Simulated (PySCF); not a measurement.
Isomers of C5H12O2Si2, mass 160.038 u with the commonest isotopes. Method: PBE0/pcSseg-1 in PySCF (dipole) on a GFN2-xTB geometry, gas phase. One conformer each, none proved a minimum here; rigid rotors.

Problem. Order these by rotational constant C, smallest first.
A. `[CH2:1]=[CH:2][C@@:3]([CH:4]=[O:5])([CH2:6][SiH3:7])[O:8][SiH3:9]` with C1–C2–C3–C4 120°, C2–C3–C4–O5 -110°, C2–C3–C6–Si7 169°, C2–C3–O8–Si9 96°
B. `[CH3:1][CH2:2][C@H:3]1[SiH2:4][O:5][CH2:6][C:7](=[O:8])[SiH2:9]1` with C1–C2–C3–Si4 177°, C2–C3–Si4–O5 133°, C3–Si4–O5–C6 50°, Si4–O5–C6–C7 -55°, O5–C6–C7–O8 178°
C. `[O:1]=[C:2](/[CH:3]=[CH:4]/[O:5][SiH3:6])[CH2:7][CH2:8][SiH3:9]` with O1–C2–C3–C4 1°, C3–C4–O5–Si6 170°, O1–C2–C7–C8 -20°, C2–C7–C8–Si9 44°

Solution. C (339.7 MHz), B (634.0 MHz), A (821.4 MHz).

Problem. Order these by out-of-plane moment Σ m c² = (Ia + Ib − Ic)/2, smallest first.
A. `[CH3:1][CH2:2][C@H:3]1[SiH2:4][O:5][CH2:6][C:7](=[O:8])[SiH2:9]1` with C1–C2–C3–Si4 177°, C2–C3–Si4–O5 133°, C3–Si4–O5–C6 50°, Si4–O5–C6–C7 -55°, O5–C6–C7–O8 178°
B. `[CH2:1]=[CH:2][C@@:3]([CH:4]=[O:5])([CH2:6][SiH3:7])[O:8][SiH3:9]` with C1–C2–C3–C4 120°, C2–C3–C4–O5 -110°, C2–C3–C6–Si7 169°, C2–C3–O8–Si9 96°
C. `[O:1]=[C:2](/[CH:3]=[CH:4]/[O:5][SiH3:6])[CH2:7][CH2:8][SiH3:9]` with O1–C2–C3–C4 1°, C3–C4–O5–Si6 170°, O1–C2–C7–C8 -20°, C2–C7–C8–Si9 44°

Solution. C (13.04 u·Å²), A (28.78 u·Å²), B (131.84 u·Å²).

Problem. Order these by rotational constant A, largest first.
A. `[CH2:1]=[CH:2][C@@:3]([CH:4]=[O:5])([CH2:6][SiH3:7])[O:8][SiH3:9]` with C1–C2–C3–C4 120°, C2–C3–C4–O5 -110°, C2–C3–C6–Si7 169°, C2–C3–O8–Si9 96°
B. `[O:1]=[C:2](/[CH:3]=[CH:4]/[O:5][SiH3:6])[CH2:7][CH2:8][SiH3:9]` with O1–C2–C3–C4 1°, C3–C4–O5–Si6 170°, O1–C2–C7–C8 -20°, C2–C7–C8–Si9 44°
C. `[CH3:1][CH2:2][C@H:3]1[SiH2:4][O:5][CH2:6][C:7](=[O:8])[SiH2:9]1` with C1–C2–C3–Si4 177°, C2–C3–Si4–O5 133°, C3–Si4–O5–C6 50°, Si4–O5–C6–C7 -55°, O5–C6–C7–O8 178°

Solution. B (4074 MHz), C (1680 MHz), A (1350 MHz).

```json
{"SMILES": "O=C(/C=C/O[SiH3])CC[SiH3]", "point group": "C1", "Ia (u·Å²)": "124.04", "Ib (u·Å²)": "1389.91", "Ic (u·Å²)": "1487.87", "κ": "-0.99", "μa (D)": "4.56", "μb (D)": "1.73", "μc (D)": "0.12"}
{"SMILES": "C=C[C@@](C=O)(C[SiH3])O[SiH3]", "point group": "C1", "Ia (u·Å²)": "374.27", "Ib (u·Å²)": "504.64", "Ic (u·Å²)": "615.23", "κ": "-0.32", "μa (D)": "0.42", "μb (D)": "2.88", "μc (D)": "0.54"}
{"SMILES": "CC[C@H]1[SiH2]OCC(=O)[SiH2]1", "point group": "C1", "Ia (u·Å²)": "300.77", "Ib (u·Å²)": "553.91", "Ic (u·Å²)": "797.12", "κ": "-0.47", "μa (D)": "2.29", "μb (D)": "1.15", "μc (D)": "0.25"}
```

Cost: 3 timed runs behind this (PBE0/pcSseg-1 NMR shielding; inputs of 21 atoms) took 48 to 97 s of wall time each, on one thread of Arm Neoverse N1 or Arm Neoverse V2. The hosts were shared with other jobs, which can slow a run.
